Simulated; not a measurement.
The numbers below are computed, except where a source is named.
All-electron atom: neutral europium in [Kr] 4d10 4f7 5s2 5p5 6s2 7s1 (not the ground configuration). Level of theory: Dirac Kohn-Sham, LDA (Slater exchange, Perdew-Wang correlation), spin-unpolarised, spherical densities, point nucleus; open shells are shared between the two j in proportion to 2j + 1 (a radial shooting solver on a logarithmic mesh with Libxc functionals).

Spin-orbit splittings of the eigenvalues, e(l+1/2) - e(l-1/2), with zeta = 2 splitting/(2l+1) and mean radii in bohr:

| shell | occ. | splitting (eV) | zeta (eV) | <r> j=l-1/2 | <r> j=l+1/2 |
|---|---|---|---|---|---|
| 2p | 6 | 647.3 | 431.5 | 0.07909 | 0.08582 |
| 3p | 6 | 131.9 | 87.93 | 0.2390 | 0.2519 |
| 3d | 10 | 28.73 | 11.49 | 0.2236 | 0.2277 |
| 4p | 6 | 29.25 | 19.50 | 0.5794 | 0.6092 |
| 4d | 10 | 5.243 | 2.097 | 0.6488 | 0.6594 |
| 4f | 7 | 0.6332 | 0.1809 | 0.9262 | 0.9408 |
| 5p | 5 | 4.039 | 2.693 | 1.532 | 1.624 |

The calculation behind this took 0.22 s of wall time on one thread of Arm Neoverse N1. The host was shared with other jobs, which can slow a run.
